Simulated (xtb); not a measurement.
xtb input:

```bash
xtb mol.xyz --gfn 2 --ohess tight --chrg 1 --uhf 0
```
mol.xyz:
```
4

H      0.01904618     0.00295805    -1.77111206
C     -0.01661890     0.02654442    -0.66740787
C     -0.03905674     0.01437647     0.56155886
C     -0.00245159    -0.03167069     1.88406990
```

What final total energy does it print?

-6.10601 Eh (GFN2-xTB).
